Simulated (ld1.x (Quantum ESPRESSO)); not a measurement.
Pseudopotential generation for Mg: TM, PW91, scalar-relativistic.

ld1.x (Quantum ESPRESSO) 7.5 was run on this input:

```
&input
   title='Mg', zed=12., rel=1, dft='PW91', iswitch=3,
   config='[Ne] 3s1.5 3p0.5 3d-2',
   nld=3, rlderiv=1.05, eminld=-8.0, emaxld=5.0, deld=0.04
 /
 &inputp
   pseudotype=2, tm=.true., lloc=2,
   nlcc=.true., rcore=0.40,
   file_pseudopw='Mg.UPF', file_wfcaegen='ae.wfc', file_wfcncgen='nc.wfc', file_beta='beta', file_chi='chi'
 /
3
2S  1  0   2.00   0.00  0.95  0.95  0.0
2P  2  1   6.00   0.00  0.60  0.60  0.0
3D  3  2  -2.00   0.05  0.80  0.80  0.0
 &test
   configts(1)='2s2 2p6 3s1.5 3p0.5'
 /
```

Command:

```bash
ld1.x < Mg.in > Mg.out
```

Output (shortened: banner, matrices, multipoles, cross overlaps and the repeated all-electron block are left out):

```
Program LD1 v.7.5
     --------------------------- All-electron run ----------------------------

     Mg
     scalar relativistic calculation

     atomic number is 12.00
     dft =PW91   lsd =0 sic =0 latt =0  beta=0.20 tr2=1.0E-14
     Exchange-correlation= PW91
                           (   1   4   2   2   0   0   0)
     mesh =1129 r(mesh) = 100.99726 a.u. xmin = -7.00 dx = 0.01250
     1 Ry =  13.60569312 eV, c = 137.03599908

     n l     nl                  e(Ry)          e(Ha)          e(eV)
     1 0     1S 1( 2.00)       -92.7121       -46.3560     -1261.4120
     2 0     2S 1( 2.00)        -5.9522        -2.9761       -80.9841
     2 1     2P 1( 6.00)        -3.5150        -1.7575       -47.8246
     3 0     3S 1( 1.50)        -0.3862        -0.1931        -5.2545
     3 1     3P 1( 0.50)        -0.1290        -0.0645        -1.7545

     final scf error:  7.1E-15 reached in  30 iterations

     Etot =    -400.644410 Ry,    -200.322205 Ha,   -5451.044893 eV

     Ekin =     401.091912 Ry,     200.545956 Ha,    5457.133464 eV
     Encl =    -959.981129 Ry,    -479.990565 Ha,  -13061.208649 eV
     Eh   =     191.084453 Ry,      95.542227 Ha,    2599.836428 eV
     Exc  =     -32.839645 Ry,     -16.419823 Ha,    -446.806137 eV

     normalization and overlap integrals

     s(1S/1S) =  1.000000  <r> =   0.1306  <r2> =    0.0230  r(max) =   0.0854
     s(2S/2S) =  1.000000  <r> =   0.6971  <r2> =    0.5853  r(max) =   0.5434
     s(2P/2P) =  1.000000  <r> =   0.6884  <r2> =    0.6091  r(max) =   0.4796
     s(3S/3S) =  1.000000  <r> =   3.0932  <r2> =   11.2135  r(max) =   2.5284
     s(3P/3P) =  1.000000  <r> =   4.4657  <r2> =   24.1560  r(max) =   3.4130

     ------------------------ End of All-electron run ------------------------

     --------------------- Generating NC pseudopotential ---------------------

      Generating local pot.: lloc=2, matching radius rcloc =   0.8000

      Computing core charge for nlcc:

       r > 0.40 : true rho core
       r < 0.40 : rho core = a sin(br)/r    a=   1.67  b=   6.60

      Integrated core pseudo-charge :   2.11

      Wfc   2S  rcut= 0.942  Using Troullier-Martins method

      Wfc   2P  rcut= 0.601  Using Troullier-Martins method

     ------------------- End of pseudopotential generation -------------------

     Computing logarithmic derivative in   1.04745
     Computing logarithmic derivative in   1.04745
     Computing the partial wave expansion
     R is outside the sphere for l=    0 j= 0.00
     R is outside the sphere for l=    1 j= 0.00
       no projector for channel:   2

     ---------------------- Testing the pseudopotential ----------------------

     Mg
     scalar relativistic calculation

     atomic number is 12.00   valence charge is 10.00
     dft =PW91   lsd =0 sic =0 latt =0  beta=0.20 tr2=1.0E-14
     mesh =1129 r(mesh) = 100.99726 xmin = -7.00 dx = 0.01250

     n l     nl             e AE (Ry)        e PS (Ry)    De AE-PS (Ry)
     1 0     2S   1( 2.00)       -5.95222       -5.95225        0.00003
     2 1     2P   1( 6.00)       -3.51504       -3.51518        0.00013
     2 0     3S   1( 1.50)       -0.38620       -0.38949        0.00330
     3 1     3P   1( 0.50)       -0.12896       -0.12892       -0.00004

     eps = 9.1E-15  iter = 35

     Etot =    -400.644410 Ry,    -200.322205 Ha,   -5451.044893 eV
     Etotps =  -127.917370 Ry,     -63.958685 Ha,   -1740.404482 eV

     Ekin =      99.093355 Ry,      49.546678 Ha,    1348.233779 eV
     Encl =    -299.011124 Ry,    -149.505562 Ha,   -4068.253600 eV
     Ehrt =      98.272771 Ry,      49.136385 Ha,    1337.069159 eV
     Ecxc =     -18.480235 Ry,      -9.240117 Ha,    -251.436402 eV
     (Ecc =      -0.771974 Ry,      -0.385987 Ha,     -10.503242 eV)
     Epseu=      -7.792137 Ry,      -3.896068 Ha,    -106.017418 eV

     ---------------------- End of pseudopotential test ----------------------
```

ld1.x takes every shell without a wave as core, so the model core holds the 3p, 3s electrons as well and exchange and correlation see them twice. This cancels in the reference configuration, but the file is broken for other ones, and its errors say nothing about a proper core correction.

Generation and configuration tests took about 1.5 s on one core of a shared server CPU.

Transferability test of the new file with ld1.x, input:

```
&input
   title='Mg', zed=12., rel=1, dft='PW91', iswitch=2,
   config='[Ne] 3s1.5 3p0.5 3d-2'
 /
 &test
   file_pseudo='Mg.UPF', nconf=8,
   configts(1)='2s2 2p6 3s1.5 3p0.5',
   configts(2)='2s2 2p6 3s2 3p0',
   configts(3)='2s2 2p6 3s1 3p0',
   configts(4)='2s2 2p6 3s0 3p0',
   configts(5)='2s2 2p6 3s0 3p1',
   configts(6)='2s2 2p6 3s0 3p2',
   configts(7)='2s2 2p6 3s1 3p1',
   configts(8)='2s2 2p6 3s1.5 3p0'
 /
```

```bash
ld1.x < Mg.test.in > Mg.test.out
```

Pseudopotential blocks of its output, shortened (energy terms left out):

```
     ---------------------- Testing the pseudopotential ----------------------

     n l     nl             e AE (Ry)        e PS (Ry)    De AE-PS (Ry)
     1 0     2S   1( 2.00)       -5.95222       -5.95225        0.00003
     2 1     2P   1( 6.00)       -3.51504       -3.51518        0.00013
     2 0     3S   1( 1.50)       -0.38620       -0.38949        0.00330
     3 1     3P   1( 0.50)       -0.12896       -0.12892       -0.00004

     eps = 3.9E-15  iter = 61

     Etot =    -400.644410 Ry,    -200.322205 Ha,   -5451.044893 eV
     Etotps =  -127.917370 Ry,     -63.958685 Ha,   -1740.404481 eV

     ---------------------- End of pseudopotential test ----------------------

          ---------------------- Testing the pseudopotential ----------------------

     n l     nl             e AE (Ry)        e PS (Ry)    De AE-PS (Ry)
     1 0     2S   1( 2.00)       -5.87297       -5.87475        0.00178
     2 1     2P   1( 6.00)       -3.43627       -3.43793        0.00165
     2 0     3S   1( 2.00)       -0.34821       -0.35043        0.00223
     3 1     3P   1( 0.00)       -0.10066       -0.10266        0.00200

     eps = 6.2E-15  iter = 30

     Etot =    -400.770543 Ry,    -200.385272 Ha,   -5452.761026 eV
     Etotps =  -128.044621 Ry,     -64.022310 Ha,   -1742.135818 eV
     dEtot_ae =      -0.126133 Ry
     dEtot_ps =      -0.127251 Ry,   Delta E=       0.001118 Ry

     ---------------------- End of pseudopotential test ----------------------

          ---------------------- Testing the pseudopotential ----------------------

     n l     nl             e AE (Ry)        e PS (Ry)    De AE-PS (Ry)
     1 0     2S   1( 2.00)       -6.54104       -6.55058        0.00953  !
     2 1     2P   1( 6.00)       -4.10367       -4.11320        0.00953  !
     2 0     3S   1( 1.00)       -0.83803       -0.87126        0.03323  !
     3 1     3P   1( 0.00)       -0.52104       -0.55321        0.03217  !

     eps = 8.8E-15  iter = 24

     Etot =    -400.183082 Ry,    -200.091541 Ha,   -5444.768209 eV
     Etotps =  -127.441540 Ry,     -63.720770 Ha,   -1733.930480 eV
     dEtot_ae =       0.461328 Ry
     dEtot_ps =       0.475830 Ry,   Delta E=      -0.014502 Ry

     ---------------------- End of pseudopotential test ----------------------

          ---------------------- Testing the pseudopotential ----------------------

     n l     nl             e AE (Ry)        e PS (Ry)    De AE-PS (Ry)
     1 0     2S   1( 2.00)       -7.35382       -7.36703        0.01321  !
     2 1     2P   1( 6.00)       -4.91483       -4.92865        0.01382  !
     2 0     3S   1( 0.00)       -1.35859       -1.46538        0.10680  !
     3 1     3P   1( 0.00)       -0.95069       -1.09370        0.14300  !

     eps = 7.3E-15  iter = 23

     Etot =    -399.075389 Ry,    -199.537694 Ha,   -5429.697273 eV
     Etotps =  -126.277678 Ry,     -63.138839 Ha,   -1718.095342 eV
     dEtot_ae =       1.569021 Ry
     dEtot_ps =       1.639691 Ry,   Delta E=      -0.070670 Ry

     ---------------------- End of pseudopotential test ----------------------

          ---------------------- Testing the pseudopotential ----------------------

     n l     nl             e AE (Ry)        e PS (Ry)    De AE-PS (Ry)
     1 0     2S   1( 2.00)       -6.67536       -6.67892        0.00356
     2 1     2P   1( 6.00)       -4.23651       -4.24086        0.00435
     2 0     3S   1( 0.00)       -0.89687       -0.92735        0.03048  !
     3 1     3P   1( 1.00)       -0.57475       -0.59897        0.02423  !

     eps = 9.0E-15  iter = 22

     Etot =    -399.863169 Ry,    -199.931585 Ha,   -5440.415571 eV
     Etotps =  -127.118217 Ry,     -63.559109 Ha,   -1729.531455 eV
     dEtot_ae =       0.781241 Ry
     dEtot_ps =       0.799153 Ry,   Delta E=      -0.017912 Ry

     ---------------------- End of pseudopotential test ----------------------

          ---------------------- Testing the pseudopotential ----------------------

     n l     nl             e AE (Ry)        e PS (Ry)    De AE-PS (Ry)
     1 0     2S   1( 2.00)       -6.16280       -6.15408       -0.00872  !
     2 1     2P   1( 6.00)       -3.72390       -3.71614       -0.00776  !
     2 0     3S   1( 0.00)       -0.47431       -0.48001        0.00569  !
     3 1     3P   1( 2.00)       -0.19694       -0.19241       -0.00453

     eps = 5.6E-15  iter = 23

     Etot =    -400.242499 Ry,    -200.121250 Ha,   -5445.576621 eV
     Etotps =  -127.504990 Ry,     -63.752495 Ha,   -1734.793772 eV
     dEtot_ae =       0.401911 Ry
     dEtot_ps =       0.412379 Ry,   Delta E=      -0.010469 Ry

     ---------------------- End of pseudopotential test ----------------------

          ---------------------- Testing the pseudopotential ----------------------

     n l     nl             e AE (Ry)        e PS (Ry)    De AE-PS (Ry)
     1 0     2S   1( 2.00)       -6.02573       -6.02330       -0.00243
     2 1     2P   1( 6.00)       -3.58801       -3.58596       -0.00205
     2 0     3S   1( 1.00)       -0.41875       -0.42293        0.00418
     3 1     3P   1( 1.00)       -0.15382       -0.15217       -0.00164

     eps = 7.3E-15  iter = 34

     Etot =    -400.513778 Ry,    -200.256889 Ha,   -5449.267557 eV
     Etotps =  -127.784466 Ry,     -63.892233 Ha,   -1738.596229 eV
     dEtot_ae =       0.130632 Ry
     dEtot_ps =       0.132904 Ry,   Delta E=      -0.002272 Ry

     ---------------------- End of pseudopotential test ----------------------

          ---------------------- Testing the pseudopotential ----------------------

     n l     nl             e AE (Ry)        e PS (Ry)    De AE-PS (Ry)
     1 0     2S   1( 2.00)       -6.18695       -6.19252        0.00557  !
     2 1     2P   1( 6.00)       -3.74999       -3.75548        0.00549  !
     2 0     3S   1( 1.50)       -0.58464       -0.59920        0.01455  !
     3 1     3P   1( 0.00)       -0.30018       -0.31317        0.01300  !

     eps = 7.5E-15  iter = 30

     Etot =    -400.538209 Ry,    -200.269105 Ha,   -5449.599962 eV
     Etotps =  -127.808297 Ry,     -63.904148 Ha,   -1738.920464 eV
     dEtot_ae =       0.106200 Ry
     dEtot_ps =       0.109073 Ry,   Delta E=      -0.002873 Ry

     ---------------------- End of pseudopotential test ----------------------
```
